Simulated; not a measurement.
Ti(C5H4Me)H3 (C6H10Ti). Charge 0, multiplicity 1. Geometry PBE-D4/def2-SVP.

```xyz
17

Ti   -0.019   -1.007    1.161
C    -0.320    0.654   -0.462
C    -1.528    1.537   -0.396
C     0.936    0.891    0.183
C     1.789   -0.220   -0.083
C     1.071   -1.144   -0.895
C    -0.228   -0.606   -1.133
H    -2.461    0.952   -0.515
H    -1.502    2.296   -1.207
H    -1.576    2.082    0.567
H     1.185    1.771    0.786
H     2.802   -0.369    0.310
H     1.440   -2.121   -1.232
H    -1.029   -1.075   -1.716
H    -1.568   -1.620    0.722
H    -0.096    0.230    2.357
H     1.104   -2.253    1.554
```

The 6-31G sets use Cartesian d functions. LC-ωPBE has ω = 0.4 bohr⁻¹. B3LYP takes the VWN-RPA correlation.

(1) Estimate the orbital energies around the gap (eV) with HF/STO-3G, PBE-D4/def2-SVP, PBE-D4/def2-TZVP, B3LYP-D4/6-31G, LC-ωPBE/def2-TZVPD.

Results:

(1) 
```json
{"orbital": "HOMO−13", "HF/STO-3G": "-19.09", "PBE-D4/def2-SVP": "-13.36", "PBE-D4/def2-TZVP": "-13.46", "B3LYP-D4/6-31G": "-15.05", "LC-ωPBE/def2-TZVPD": "-18.57"}
{"orbital": "HOMO−12", "HF/STO-3G": "-17.83", "PBE-D4/def2-SVP": "-12.59", "PBE-D4/def2-TZVP": "-12.66", "B3LYP-D4/6-31G": "-14.17", "LC-ωPBE/def2-TZVPD": "-17.60"}
{"orbital": "HOMO−11", "HF/STO-3G": "-15.56", "PBE-D4/def2-SVP": "-10.82", "PBE-D4/def2-TZVP": "-10.85", "B3LYP-D4/6-31G": "-12.10", "LC-ωPBE/def2-TZVPD": "-15.68"}
{"orbital": "HOMO−10", "HF/STO-3G": "-15.05", "PBE-D4/def2-SVP": "-10.44", "PBE-D4/def2-TZVP": "-10.49", "B3LYP-D4/6-31G": "-11.81", "LC-ωPBE/def2-TZVPD": "-15.09"}
{"orbital": "HOMO−9", "HF/STO-3G": "-14.40", "PBE-D4/def2-SVP": "-9.97", "PBE-D4/def2-TZVP": "-9.97", "B3LYP-D4/6-31G": "-11.45", "LC-ωPBE/def2-TZVPD": "-14.45"}
{"orbital": "HOMO−8", "HF/STO-3G": "-13.98", "PBE-D4/def2-SVP": "-9.79", "PBE-D4/def2-TZVP": "-9.79", "B3LYP-D4/6-31G": "-11.19", "LC-ωPBE/def2-TZVPD": "-14.21"}
{"orbital": "HOMO−7", "HF/STO-3G": "-13.88", "PBE-D4/def2-SVP": "-9.55", "PBE-D4/def2-TZVP": "-9.57", "B3LYP-D4/6-31G": "-10.74", "LC-ωPBE/def2-TZVPD": "-14.11"}
{"orbital": "HOMO−6", "HF/STO-3G": "-13.21", "PBE-D4/def2-SVP": "-9.43", "PBE-D4/def2-TZVP": "-9.42", "B3LYP-D4/6-31G": "-10.66", "LC-ωPBE/def2-TZVPD": "-13.75"}
{"orbital": "HOMO−5", "HF/STO-3G": "-12.71", "PBE-D4/def2-SVP": "-8.84", "PBE-D4/def2-TZVP": "-8.85", "B3LYP-D4/6-31G": "-10.11", "LC-ωPBE/def2-TZVPD": "-13.13"}
{"orbital": "HOMO−4", "HF/STO-3G": "-10.27", "PBE-D4/def2-SVP": "-6.82", "PBE-D4/def2-TZVP": "-6.84", "B3LYP-D4/6-31G": "-7.85", "LC-ωPBE/def2-TZVPD": "-10.89"}
{"orbital": "HOMO−3", "HF/STO-3G": "-9.82", "PBE-D4/def2-SVP": "-6.74", "PBE-D4/def2-TZVP": "-6.80", "B3LYP-D4/6-31G": "-7.75", "LC-ωPBE/def2-TZVPD": "-10.88"}
{"orbital": "HOMO−2", "HF/STO-3G": "-9.63", "PBE-D4/def2-SVP": "-6.52", "PBE-D4/def2-TZVP": "-6.55", "B3LYP-D4/6-31G": "-7.58", "LC-ωPBE/def2-TZVPD": "-10.73"}
{"orbital": "HOMO−1", "HF/STO-3G": "-7.98", "PBE-D4/def2-SVP": "-6.29", "PBE-D4/def2-TZVP": "-6.31", "B3LYP-D4/6-31G": "-7.34", "LC-ωPBE/def2-TZVPD": "-10.19"}
{"orbital": "HOMO", "HF/STO-3G": "-7.83", "PBE-D4/def2-SVP": "-6.29", "PBE-D4/def2-TZVP": "-6.31", "B3LYP-D4/6-31G": "-7.20", "LC-ωPBE/def2-TZVPD": "-9.97"}
{"orbital": "LUMO", "HF/STO-3G": "6.67", "PBE-D4/def2-SVP": "-2.92", "PBE-D4/def2-TZVP": "-3.01", "B3LYP-D4/6-31G": "-2.08", "LC-ωPBE/def2-TZVPD": "0.35"}
{"orbital": "LUMO+1", "HF/STO-3G": "6.69", "PBE-D4/def2-SVP": "-2.92", "PBE-D4/def2-TZVP": "-2.99", "B3LYP-D4/6-31G": "-2.06", "LC-ωPBE/def2-TZVPD": "0.38"}
{"orbital": "LUMO+2", "HF/STO-3G": "7.21", "PBE-D4/def2-SVP": "-2.78", "PBE-D4/def2-TZVP": "-2.81", "B3LYP-D4/6-31G": "-2.00", "LC-ωPBE/def2-TZVPD": "0.50"}
{"orbital": "LUMO+3", "HF/STO-3G": "9.61", "PBE-D4/def2-SVP": "-0.88", "PBE-D4/def2-TZVP": "-0.95", "B3LYP-D4/6-31G": "-0.40", "LC-ωPBE/def2-TZVPD": "1.44"}
{"orbital": "LUMO+4", "HF/STO-3G": "9.70", "PBE-D4/def2-SVP": "-0.88", "PBE-D4/def2-TZVP": "-0.94", "B3LYP-D4/6-31G": "-0.36", "LC-ωPBE/def2-TZVPD": "1.46"}
{"orbital": "LUMO+5", "HF/STO-3G": "10.29", "PBE-D4/def2-SVP": "0.19", "PBE-D4/def2-TZVP": "0.07", "B3LYP-D4/6-31G": "0.99", "LC-ωPBE/def2-TZVPD": "1.59"}
```

Timing: 5 timed runs behind this (inputs of 17 atoms) needed 0.6 to 21 s of wall time each (median 4.4 s), on 4 threads of Arm Neoverse N1. Of these: B3LYP-D4/6-31G single point, 4 s; PBE-D4/def2-SVP single point, 4.4 s; PBE-D4/def2-TZVP single point, 7.5 s; LC-wPBE/def2-TZVPD single point, 21 s. Launch command: `dft run in.yaml --threads 4 --pin off --events-out ev --progress --plain --max-ram 4787MiB`. Each time covers all that its run computed. The hosts were shared with other jobs. The program was a development build.
